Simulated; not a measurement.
Input (SVWN5/def2-TZVPD):

Input:
```yaml
crystal:
  periodic: [false, false, false]
  atoms:
    - {symbol: Au, position_ang: [0.00000000, 0.00000000, 0.00000000]}
basis:
  gaussian:
    orbitals: def2-TZVPD
hamiltonian:
  xc: {name: SVWN5}
total_charge: 1
scf: {lower_state_search: full}
```

Output:

```
Functional definition: SVWN5
integrals: 0.01 GiB planned
344 factors; their error is unknown
mean field: 0.08 GiB planned
mean field evaluation 1: about -3671.0772 eV, gradient 6.3e1 eV
mean field evaluation 2: about -3645.4963 eV, gradient 1.2e2 eV
mean field evaluation 4: about -3677.2963 eV, gradient 1.6e0 eV
mean field evaluation 8: about -3677.3119 eV, gradient 5.3e-3 eV
mean field evaluation 16: about -3668.4495 eV, gradient 2.5e1 eV
mean field evaluation 32: about -3637.7415 eV, gradient 2.8e1 eV
mean field -3677.31186475 eV, -135.1387184580 hartree, gradient 7.3e-6 eV, S^2 0.000000; 2 other end points of the search recorded, 0 dependent functions left out
reference -3677.31188479 eV, -135.1387191947 hartree; 9, 9 occupied and 34, 34 virtual orbitals, 344 factors
Total energy: -3677.31188479 eV, -135.1387191947 hartree
```
